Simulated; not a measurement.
Two isomers of CH8AlNOSi: A = `C[O][Al]([NH2])[SiH3]`, B = `[NH2][Al]([OH])[CH2][SiH3]`.

Calculated with an electronic-structure code (gas phase, PBE0-D4/def2-TZVP geometries, no zero-point term in ΔE). CBS: MP2 limit from def2 TZ/QZ plus the TZ coupled-cluster correction, frozen cores. Functionals use def2-TZVPP. B3LYP here is the variant with VWN-RPA as its local correlation; programs differ in this. One conformer a species, not always the lowest.

Which is lower in electronic energy at CCSD(T)/CBS, and by how much? (Estimate.)

The program gave: B, by 25.9 kcal/mol.

Give E(B) − E(A) in kcal/mol with PBE0-D4, CCSD(T)/def2-TZVPP, B2PLYP, r2SCAN-D4, PBE-D4, ωB97M-V, B3LYP-D4. (An estimate is asked.)

The calculation gave: PBE0-D4 -22.6, CCSD(T)/def2-TZVPP -24.6, B2PLYP -24.2, r2SCAN-D4 -24.4, PBE-D4 -21.3, ωB97M-V -26.3, B3LYP-D4 -22.8. None reverses the order clearly.

Largest T1 diagnostic: 0.013.

From PBE to PBE0 (25 % exact exchange), in def2-TZVPP and without D4, E(B) − E(A) moves by −1.4 kcal/mol. In def2-TZVPP, CCSD(T) changes the Hartree–Fock value by −2.8 kcal/mol (the triples alone add −0.2 kcal/mol) and MP2 changes it by −6.4 kcal/mol.

Wall-clock times of runs on species here (13 atoms): PBE-D4/def2-TZVPP single point (2 runs), 3.2 to 3.3 s each; CCSD(T)/def2-TZVPP single point (2 runs), 4.2 to 4.3 min each. They ran on 4 threads of Arm Neoverse V1. The hosts were shared, so the times are rough. The program was a development build.
